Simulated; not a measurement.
Results of a calculation; reference values are marked as such.
Species: the selenium ion Se+. Configuration: [Ar] 3d10 4s1 4p3 4f1 (not the ground configuration).

Code: a radial shooting solver on a logarithmic mesh with Libxc functionals. Model: Dirac Kohn-Sham, LDA (Slater exchange, Perdew-Wang correlation), spin-unpolarised, spherical densities, finite nucleus; open shells fill j = l - 1/2 first; Fermi nuclear charge, rms radius 4.14 fm.

Energy parts (Ry):
part                        energy
total                  -4850.91712
kinetic                 4965.48033
electron-nucleus      -11672.62771
Hartree                 2024.27320
exchange-correlation    -168.04294

Orbitals (lengths in bohr, moments of r in powers of bohr; <r^-3> diverges for s and p1/2):
| orbital | occ. | eigenvalue (Ry) | <r^-3> | <r> |
|---|---|---|---|---|
| 1s1/2 | 2 | -918.7578 | - | 0.04414 |
| 2s1/2 | 2 | -119.4131 | - | 0.1960 |
| 2p1/2 | 2 | -107.3915 | - | 0.1686 |
| 2p3/2 | 4 | -104.3280 | 1176 | 0.1724 |
| 3s1/2 | 2 | -17.13978 | - | 0.5749 |
| 3p1/2 | 2 | -13.02605 | - | 0.5827 |
| 3p3/2 | 4 | -12.59307 | 167.6 | 0.5933 |
| 3d3/2 | 4 | -5.46919 | 20.53 | 0.6254 |
| 3d5/2 | 6 | -5.40296 | 19.88 | 0.6297 |
| 4s1/2 | 1 | -2.57498 | - | 1.678 |
| 4p1/2 | 2 | -1.69646 | - | 1.949 |
| 4p3/2 | 1 | -1.65671 | 15.49 | 1.980 |
| 4d3/2 | 0 | -0.58013 | 0.8241 | 3.244 |
| 4d5/2 | 0 | -0.57754 | 0.8034 | 3.258 |
| 4f5/2 | 1 | -0.18361 | 0.004488 | 8.432 |
| 4f7/2 | 0 | -0.18361 | 0.004487 | 8.432 |
| 5s1/2 | 0 | -0.63919 | - | 4.332 |
| 5p1/2 | 0 | -0.45396 | - | 5.380 |
| 5p3/2 | 0 | -0.44803 | 2.316 | 5.449 |
| 5f5/2 | 0 | -0.08582 | 0.002836 | 14.86 |
| 5f7/2 | 0 | -0.08582 | 0.002835 | 14.86 |

The highest occupied level is 4f5/2 at -2.498 eV. The configuration is held as typed, so some empty levels lie below it. The electron density at the nucleus is 3.954e+04 e/bohr^3. The density falls to 0.001 e/bohr^3 at r = 3.75 bohr.

Timing: the run behind this needed 0.18 s (wall time) on one thread (processor not recorded).
